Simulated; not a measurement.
Results of a calculation; reference values are marked as such.
Cf3+, 95 electrons, occupied as [Hg] 5f9 6p5 6f1 (not the ground configuration).

Code: a radial shooting solver on a logarithmic mesh with Libxc functionals. Model: Dirac Kohn-Sham, exchange-only LDA, spin-unpolarised, spherical densities, finite nucleus; open shells fill j = l - 1/2 first; Fermi nuclear charge, rms radius 5.84 fm (estimated from 0.836 A^(1/3) + 0.57 fm).

Energy parts (Ry):
total: -66092.0966
kinetic: 83878.9642
electron-nucleus: -173140.8332
Hartree: 24192.2505
exchange: -1022.4781

Orbitals (lengths in bohr, moments of r in powers of bohr; <r^-3> diverges for s and p1/2):
[
 {"orbital": "1s1/2", "occ.": "2", "eigenvalue (Ry)": "-9925.512", "<1/r>": "137.6", "<r^-3>": "-"},
 {"orbital": "2s1/2", "occ.": "2", "eigenvalue (Ry)": "-1901.847", "<1/r>": "35.34", "<r^-3>": "-"},
 {"orbital": "2p1/2", "occ.": "2", "eigenvalue (Ry)": "-1841.183", "<1/r>": "35.39", "<r^-3>": "-"},
 {"orbital": "2p3/2", "occ.": "4", "eigenvalue (Ry)": "-1454.564", "<1/r>": "24.52", "<r^-3>": "44540"},
 {"orbital": "3s1/2", "occ.": "2", "eigenvalue (Ry)": "-491.4486", "<1/r>": "12.76", "<r^-3>": "-"},
 {"orbital": "3p1/2", "occ.": "2", "eigenvalue (Ry)": "-463.0613", "<1/r>": "12.69", "<r^-3>": "-"},
 {"orbital": "3p3/2", "occ.": "4", "eigenvalue (Ry)": "-372.5253", "<1/r>": "9.804", "<r^-3>": "11360"},
 {"orbital": "3d3/2", "occ.": "4", "eigenvalue (Ry)": "-327.3639", "<1/r>": "9.711", "<r^-3>": "2036"},
 {"orbital": "3d5/2", "occ.": "6", "eigenvalue (Ry)": "-309.6852", "<1/r>": "9.170", "<r^-3>": "1506"},
 {"orbital": "4s1/2", "occ.": "2", "eigenvalue (Ry)": "-131.4533", "<1/r>": "5.479", "<r^-3>": "-"},
 {"orbital": "4p1/2", "occ.": "2", "eigenvalue (Ry)": "-118.2845", "<1/r>": "5.377", "<r^-3>": "-"},
 {"orbital": "4p3/2", "occ.": "4", "eigenvalue (Ry)": "-93.91858", "<1/r>": "4.383", "<r^-3>": "3103"},
 {"orbital": "4d3/2", "occ.": "4", "eigenvalue (Ry)": "-72.94907", "<1/r>": "4.212", "<r^-3>": "529.6"},
 {"orbital": "4d5/2", "occ.": "6", "eigenvalue (Ry)": "-68.57454", "<1/r>": "4.020", "<r^-3>": "380.1"},
 {"orbital": "4f5/2", "occ.": "6", "eigenvalue (Ry)": "-40.91931", "<1/r>": "3.777", "<r^-3>": "97.58"},
 {"orbital": "4f7/2", "occ.": "8", "eigenvalue (Ry)": "-39.72026", "<1/r>": "3.706", "<r^-3>": "90.51"},
 {"orbital": "5s1/2", "occ.": "2", "eigenvalue (Ry)": "-31.92252", "<1/r>": "2.483", "<r^-3>": "-"},
 {"orbital": "5p1/2", "occ.": "2", "eigenvalue (Ry)": "-26.53014", "<1/r>": "2.373", "<r^-3>": "-"},
 {"orbital": "5p3/2", "occ.": "4", "eigenvalue (Ry)": "-20.29572", "<1/r>": "1.993", "<r^-3>": "789.3"},
 {"orbital": "5d3/2", "occ.": "4", "eigenvalue (Ry)": "-12.36637", "<1/r>": "1.774", "<r^-3>": "114.7"},
 {"orbital": "5d5/2", "occ.": "6", "eigenvalue (Ry)": "-11.43865", "<1/r>": "1.698", "<r^-3>": "80.76"},
 {"orbital": "6s1/2", "occ.": "2", "eigenvalue (Ry)": "-6.57989", "<1/r>": "1.048", "<r^-3>": "-"},
 {"orbital": "6p1/2", "occ.": "2", "eigenvalue (Ry)": "-4.94091", "<1/r>": "0.9404", "<r^-3>": "-"},
 {"orbital": "6p3/2", "occ.": "3", "eigenvalue (Ry)": "-3.88480", "<1/r>": "0.7869", "<r^-3>": "128.0"},
 {"orbital": "5f5/2", "occ.": "6", "eigenvalue (Ry)": "-2.85343", "<1/r>": "1.203", "<r^-3>": "11.11"},
 {"orbital": "5f7/2", "occ.": "3", "eigenvalue (Ry)": "-2.72360", "<1/r>": "1.171", "<r^-3>": "10.02"},
 {"orbital": "6d3/2", "occ.": "0", "eigenvalue (Ry)": "-2.03268", "<1/r>": "0.5748", "<r^-3>": "11.33"},
 {"orbital": "7s1/2", "occ.": "0", "eigenvalue (Ry)": "-1.94665", "<1/r>": "0.4382", "<r^-3>": "-"},
 {"orbital": "6d5/2", "occ.": "0", "eigenvalue (Ry)": "-1.94238", "<1/r>": "0.5503", "<r^-3>": "7.856"},
 {"orbital": "6f5/2", "occ.": "1", "eigenvalue (Ry)": "-0.79948", "<1/r>": "0.2717", "<r^-3>": "0.4831"},
 {"orbital": "6f7/2", "occ.": "0", "eigenvalue (Ry)": "-0.79375", "<1/r>": "0.2697", "<r^-3>": "0.4664"}
]

The highest occupied level is 6f5/2 at -10.877 eV. The configuration is held as typed, so some empty levels lie below it. The electron density at the nucleus is 1.023e+07 e/bohr^3. Summed over all electrons, <r^2> = 68.02 bohr^2, which gives a Langevin (diamagnetic) susceptibility term of -53.9 x 10^-6 cm^3/mol.

Timing: the run behind this took 0.24 s of wall time on one thread (processor not recorded).
